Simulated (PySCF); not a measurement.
4,4-difluorobut-1-yne (C4H4F2), SMILES FC(CC#C)F. Heavy atoms are numbered as in [CH:1]#[C:2][CH2:3][CH:4]([F:5])[F:6]. Hydrogens are named by the atom that carries them.

The structure is a stationary point at B3LYP-D3(BJ)/def2-SVP. One conformer was computed; it need not be the lowest.

Calculation: PBE/def2-TZVP (PySCF).

ESP charges are fitted to the potential on shells at 1.4 to 2.0 van der Waals radii. Atomic charges (e), one atom of each kind:

```json
[
 {"atom": "C1 (CH)", "Löwdin": "-0.09", "meta-Löwdin": "-0.21", "IAO": "-0.24", "Mulliken": "-0.14", "ESP fit": "-0.55"},
 {"atom": "C2", "Löwdin": "-0.11", "meta-Löwdin": "-0.04", "IAO": "-0.03", "Mulliken": "-0.06", "ESP fit": "0.17"},
 {"atom": "C3 (CH2)", "Löwdin": "-0.24", "meta-Löwdin": "-0.24", "IAO": "-0.32", "Mulliken": "-0.23", "ESP fit": "-0.35"},
 {"atom": "C4 (CH)", "Löwdin": "-0.49", "meta-Löwdin": "0.44", "IAO": "0.44", "Mulliken": "0.24", "ESP fit": "0.38"},
 {"atom": "F5", "Löwdin": "0.16", "meta-Löwdin": "-0.28", "IAO": "-0.29", "Mulliken": "-0.16", "ESP fit": "-0.22"},
 {"atom": "H on C1", "Löwdin": "0.13", "meta-Löwdin": "0.18", "IAO": "0.20", "Mulliken": "0.16", "ESP fit": "0.34"},
 {"atom": "H on C3", "Löwdin": "0.17", "meta-Löwdin": "0.15", "IAO": "0.19", "Mulliken": "0.14", "ESP fit": "0.16"},
 {"atom": "H on C4", "Löwdin": "0.13", "meta-Löwdin": "0.11", "IAO": "0.14", "Mulliken": "0.07", "ESP fit": "0.07"}
]
```

Give the Mayer and Wiberg (Löwdin basis) orders of the bonds. (An estimate is asked for; the answer gives what the named calculation found.)


| bond | Mayer | Wiberg |
|---|---|---|
| C1–C2 | 2.71 | 2.95 |
| C2–C3 | 1.13 | 1.30 |
| C3–C4 | 0.99 | 1.18 |
| C4–F5 | 1.12 | 1.74 |
| C4–F6 | 1.12 | 1.75 |
